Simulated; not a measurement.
The mean radii <r> (bohr) of the occupied orbitals of an atom or ion are listed with their occupations. Calculated with a radial shooting solver on a logarithmic mesh with Libxc functionals: Dirac Kohn-Sham, PBE, spin-unpolarised, spherical densities, finite nucleus; Fermi nuclear charge, rms radius of each element as measured or else 0.836 A^(1/3) + 0.57 fm.

| orbital | occ. | <r> |
|---|---|---|
| 1s1/2 | 2 | 0.01052 |
| 2s1/2 | 2 | 0.04319 |
| 2p1/2 | 2 | 0.03386 |
| 2p3/2 | 4 | 0.04655 |
| 3s1/2 | 2 | 0.1139 |
| 3p1/2 | 2 | 0.1056 |
| 3p3/2 | 4 | 0.1282 |
| 3d3/2 | 4 | 0.1095 |
| 3d5/2 | 6 | 0.1158 |
| 4s1/2 | 2 | 0.2447 |
| 4p1/2 | 2 | 0.2404 |
| 4p3/2 | 4 | 0.2822 |
| 4d3/2 | 4 | 0.2741 |
| 4d5/2 | 6 | 0.2855 |
| 4f5/2 | 6 | 0.2655 |
| 4f7/2 | 8 | 0.2708 |
| 5s1/2 | 2 | 0.4883 |
| 5p1/2 | 2 | 0.4981 |
| 5p3/2 | 4 | 0.5824 |
| 5d3/2 | 4 | 0.6225 |
| 5d5/2 | 6 | 0.6490 |
| 6s1/2 | 2 | 1.029 |
| 6p1/2 | 2 | 1.114 |
| 5f5/2 | 6 | 0.7939 |
| 6p3/2 | 4 | 1.368 |
| 5f7/2 | 8 | 0.8147 |
| 7s1/2 | 2 | 2.807 |
| 6d3/2 | 4 | 2.003 |
| 6d5/2 | 2 | 2.210 |

Name the element and its charge. Open shells, if any, fill j = l - 1/2 first.

Answer. Z = 108, hassium, charge 0: Hs in [Rn] 5f14 6d6 7s2. The 1s radius gives Z: for a bare nucleus <r> = (2 gamma + 1)/(2Z) with gamma = sqrt(1 - (Z/c)^2), 0.01033 bohr for Z = 108, and screening makes it slightly larger (0.01052 here). The occupations add up to 108, and the charge is Z minus that.

The calculation behind this needed 0.19 s of wall time on one thread (processor not recorded).
